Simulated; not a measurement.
Geometry optimisation, DFT PBEsol, scalar-relativistic, plane waves, PAW.

input.yaml

```yaml
crystal:
  lattice:
    - [6.42, 0.0, 0.0]
    - [-4.815, 8.339825, 0.0]
    - [0.0, 0.0, 5.21304]
  atoms:
    - { symbol: Mg, position: [0.0, 0.0, 0.0] }
    - { symbol: Mg, position: [0.16666666, 0.22222221, 0.5] }
    - { symbol: Mg, position: [-1.0e-08, 0.33333332, 0.0] }
    - { symbol: Mg, position: [0.16666665, 0.55555553, 0.5] }
    - { symbol: Mg, position: [-2.0e-08, 0.66666664, 0.0] }
    - { symbol: Mg, position: [0.16666664, 0.88888885, 0.5] }
    - { symbol: Mg, position: [0.5, 0.0, 0.0] }
    - { symbol: Mg, position: [0.66666666, 0.22222221, 0.5] }
    - { symbol: Mg, position: [0.49999999, 0.33333332, 0.0] }
    - { symbol: Mg, position: [0.66666665, 0.55555553, 0.5] }
    - { symbol: Mg, position: [0.49999998, 0.66666664, 0.0] }
    - { symbol: Mg, position: [0.66666664, 0.88888885, 0.5] }
    - { symbol: Mg, position: [0.32337816, 0.10992373, 0.74493905] }
basis:
  ecutwfc: 420.0
kpoints:
  mp_grid: { grid: [4, 3, 4] }
hamiltonian:
  xc: pbesol
scf:
  occupations: { method: gaussian, width: 0.05 }
  lower_state_search: "off"
relax:
  f_tol: 0.03
  max_steps: 60
  adjacent_minimum: "off"
output:
  write_density: true
  write_potential: true
  elf: true
  volumetric_format: npy
```

Command:

```bash
$ dft run input.yaml --threads 4 --pin off --max-ram 10240MiB --backend cpu --events-out ev --progress --plain --runs-dir out
```

Task: Where does it end, and by what steps?

Result: The forces met the threshold. The force dipped under the threshold on the way, but the program's further checks kept it going. Limits of this set-up: coarse k mesh, a small cell, in which the defect meets its images, a typed lattice constant that wasn't relaxed here. After 11 steps the energy has fallen by 3.971 eV; Mg1 moved furthest, 1.23 Å. Parted: Mg1–Mg3 (3.21 → 3.93 Å), Mg1–Mg9 (3.21 → 4.37 Å). Joined: Mg1–Mg10 (4.53 → 3.18 Å), Mg3–Mg13 (3.90 → 2.93 Å), Mg12–Mg13 (3.87 → 3.12 Å).

```json
{"step": "0", "energy less start (eV)": "0.0000", "largest force component (eV/Å)": "2.836", "accepted": "yes"}
{"step": "1", "energy less start (eV)": "-2.4910", "largest force component (eV/Å)": "1.219", "accepted": "yes"}
{"step": "2", "energy less start (eV)": "-3.3242", "largest force component (eV/Å)": "0.273", "accepted": "yes"}
{"step": "3", "energy less start (eV)": "-3.5153", "largest force component (eV/Å)": "0.148", "accepted": "yes"}
{"step": "4", "energy less start (eV)": "-3.6624", "largest force component (eV/Å)": "0.294", "accepted": "yes"}
{"step": "5", "energy less start (eV)": "-3.7991", "largest force component (eV/Å)": "0.282", "accepted": "yes"}
{"step": "6", "energy less start (eV)": "-3.9068", "largest force component (eV/Å)": "0.101", "accepted": "yes"}
{"step": "7", "energy less start (eV)": "-3.9660", "largest force component (eV/Å)": "0.024", "accepted": "yes"}
{"step": "8", "energy less start (eV)": "-3.9660", "largest force component (eV/Å)": "0.024", "accepted": "yes"}
{"step": "9", "energy less start (eV)": "-3.9687", "largest force component (eV/Å)": "0.031", "accepted": "yes"}
{"step": "10", "energy less start (eV)": "-3.9710", "largest force component (eV/Å)": "0.014", "accepted": "yes"}
{"step": "11", "energy less start (eV)": "-3.9710", "largest force component (eV/Å)": "0.014", "accepted": "yes"}
```

```xyz
13
Lattice="6.4200 0.0000 0.0000 -4.8150 8.3398 0.0000 0.0000 0.0000 5.2130" Properties=species:S:1:pos:R:3
Mg -0.364 -0.889 0.760
Mg -0.022 2.018 1.915
Mg -1.464 2.676 -0.487
Mg -1.695 4.592 2.331
Mg -3.004 5.806 -0.244
Mg -2.901 7.372 2.485
Mg 3.386 0.156 0.234
Mg 3.120 1.920 2.580
Mg 2.115 3.228 0.034
Mg 1.592 4.834 2.534
Mg -0.100 5.194 -0.170
Mg 0.052 7.592 3.202
Mg 0.832 0.897 4.347
```

Whether the end is a true minimum wasn't checked by a vibrational analysis.

Run time: 51 s on 4 threads of Intel(R) Xeon(R) Platinum 8559C (Emerald Rapids), with other jobs on the host, peak memory 1.1 GiB.
